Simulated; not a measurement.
Gas-phase electronic energies from the program, PBE0-D4/def2-TZVP geometries. CCSD(T)/CBS adds triple-zeta CCSD(T) − MP2 to the extrapolated MP2 energy (def2 sets, frozen cores). Functionals use def2-TZVPP. B3LYP here is the variant with VWN-RPA as its local correlation; programs differ in this. Each species was taken in one conformer, which may not be the lowest.

`[SiH3][SiH2]CS` + `BC(C)(F)[SiH3]` → `CC(F)([SiH3])[SiH3]` + `B[SiH2]CS`  (redistribution)

```
             level  ΔE (kJ/mol)
         r2SCAN-D4         65.1
           PBE0-D4         65.9
          B3LYP-D4         55.0
           ωB97M-V         54.9
              PBE0         66.5
     HF/def2-TZVPP         33.2
SCS-MP2/def2-QZVPP         46.6
     MP2/CBS(def2)         53.0
```

Task: What does CCSD(T)/CBS give? (An estimate is asked.)

Result: Computed: +52.0 kJ/mol. The listed levels differ from it by 13.1, 13.9, 3.0, 2.9, 14.5, -18.8, -5.4, 1.0 kJ/mol.

Largest T1 diagnostic among the species: 0.013.

From PBE to PBE0 (25 % exact exchange), in def2-TZVPP and without D4, ΔE moves by −5.0 kJ/mol. In def2-TZVPP, CCSD(T) changes the Hartree–Fock value by +19.4 kJ/mol (the triples alone add +3.9 kJ/mol) and MP2 changes it by +20.4 kJ/mol.

CCSD(T)/CBS has its own doubt, a few kJ/mol and more with outer-core shells, so smaller differences from it don't rank the levels.

Wall-clock times of runs on species here (11 to 14 atoms): PBE0-D4/def2-TZVPP single point (4 runs), 1.2 to 6 s each; CCSD(T)/def2-TZVPP single point (4 runs), 53 s to 12 min each. They ran on 2 to 4 threads of various AMD EPYC, Arm Neoverse and Intel Xeon processors. The hosts were shared with other jobs. The program was a development build.
